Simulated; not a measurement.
A set of 12 reactions (group exchange), with CCSD(T)/CBS values in kJ/mol:

| reaction | ΔE |
| --- | --- |
| `[NH2][Sc]([NH2])[Cl]` + CH₄ → `[CH3][Sc]([NH2])[NH2]` + HCl | 253.5 |
| `[GaH2][O][SbH2]` + `[CH3][GeH3]` → `[GaH2][CH2][GeH3]` + `[OH][SbH2]` | 79.8 |
| `[F][Sc]([Cl])[Cl]` + CH₄ → `[CH3][Sc]([Cl])[Cl]` + H–F | 237.1 |
| `O=C(O)[SeH]` + `CS[SiH](N)[SiH3]` → `N[SiH]([SiH3])[SeH]` + `CSC(=O)O` | -12.5 |
| `[NH2][Al]([F])[Cl]` + `OC(O)Br` → `[NH2][Al]([F])[Br]` + `OC(O)Cl` | 1.2 |
| `CC(C)CCl` + `CCO` → `OCCCCl` + `CCC` | 9.2 |
| `CC[N](CC)[Hf]([OH])([Cl])[N](C)C` + `C#C` → `C#[C][Hf]([OH])([Cl])[N](C)C` + `CCNCC` | 30.1 |
| `N=C=CCF` + `[SiH3][SnH3]` → `FC[SiH2][SnH3]` + `C=C=N` | -13.9 |
| `CBCN` + `C/C=C\F` → `NCB/C=C/F` + `CC` | -15.3 |
| `C[S][GeH2][Cl]` + CH₄ → `C[S][GeH2][CH3]` + HCl | 91.7 |
| `O[SiH](O)[NH][GeH3]` + `O=CCS` → `O=C[SiH](O)O` + `SC[NH][GeH3]` | 152.0 |
| `S[SiH2]BCCl` + `CC` → `CC[SiH2]S` + `BCCl` | 8.3 |

Isolated molecules relaxed with PBE0-D4/def2-TZVP; ΔE leaves out vibrations. CCSD(T)/CBS is the MP2 limit (def2-TZVPP, def2-QZVPP) plus CCSD(T) − MP2 in def2-TZVPP, frozen cores. This one scheme is used for every species. Double bonds are as drawn, so ΔE can hold a change between cis and trans. DFT in def2-TZVPP. B3LYP here is the variant with VWN-RPA as its local correlation; programs differ in this. Elements past krypton have def2 core potentials. For Br, Ga, Ge, Hf, Sb, Sc, Se, Sn outer-core shells are correlated without core-valence functions, which leaves a few kJ/mol of doubt a bond. Scalar relativity is left out up to krypton. Each species was taken in one conformer, which may not be the lowest. Close contacts that the SMILES don't draw, and that count in the energies: Cl···B 2.14 Å in `S[SiH2]BCCl`.

**Question.** Give the mean, mean absolute and largest difference (level minus CCSD(T)/CBS, kJ/mol) for: PBE0-D4, B3LYP-D4, ωB97X-V, ωB97M-V, PBE, r2SCAN, PBE0, B3LYP, MP2/def2-TZVPP, SCS-MP2/def2-TZVPP, CCSD/def2-TZVPP, CCSD(T)/def2-TZVPP, HF/def2-QZVPP, HF/CBS(def2). (An estimate is asked.)

**Answer.** Computed: 
| level | mean | mean absolute | largest |
| --- | --- | --- | --- |
| PBE0-D4 | 1.1 | 3.6 | 9.3 |
| B3LYP-D4 | 2.6 | 5.6 | 17.4 |
| ωB97X-V | 1.9 | 4.2 | 17.6 |
| ωB97M-V | 1.2 | 2.8 | 12.0 |
| PBE | -0.1 | 6.4 | -19.5 |
| r2SCAN | 3.4 | 5.8 | 20.8 |
| PBE0 | -0.4 | 5.2 | -20.5 |
| B3LYP | 0.1 | 8.6 | -28.2 |
| MP2/def2-TZVPP | 3.5 | 4.2 | 9.8 |
| SCS-MP2/def2-TZVPP | 2.3 | 4.8 | 13.3 |
| CCSD/def2-TZVPP | 0.8 | 3.4 | 8.8 |
| CCSD(T)/def2-TZVPP | 1.8 | 2.7 | 9.2 |
| HF/def2-QZVPP | -0.6 | 16.6 | -46.1 |
| HF/CBS(def2) | -0.6 | 16.6 | -46.2 |

The largest T1 diagnostic in the set is 0.016, for `[GaH2][O][SbH2]` (customary mark 0.02).

CCSD(T)/CBS is a level of theory with its own doubt, and the functionals carry their triple-zeta basis error, so these figures describe this set and don't rank the functionals.

Wall-clock times of runs on species here (2 to 28 atoms): PBE0-D4/def2-TZVPP single point (44 runs), 0.15 to 4.9 s each on 2 to 11 threads, plus one NVIDIA H100 GPU for 4 of the runs; wB97X-V/def2-TZVPP single point (44 runs), 0.4 to 13 s each on 2 to 11 threads, plus one NVIDIA H100 GPU for 4 of the runs; CCSD(T)/def2-QZVPP single point (6 runs), 0.75 s to 4.8 min each on 2 to 4 threads; wB97M-V/def2-TZVPP single point (44 runs), 0.55 to 18 s each on 2 to 11 threads, plus one NVIDIA H100 GPU for 4 of the runs; PBE0-D4/def2-TZVP relaxation (44 runs), 0.65 s to 2 min each on 2 to 11 threads, plus one NVIDIA H100 GPU for 4 of the runs; PBE0-D4/def2-TZVP vibrational analysis (35 runs), 1.2 s to 5 min each on 2 to 4 threads, plus one NVIDIA H100 GPU for one of the runs. They ran on various AMD EPYC, Arm Neoverse and Intel Xeon processors (where recorded). Some hosts and some GPUs were shared with other jobs. The program was a development build.
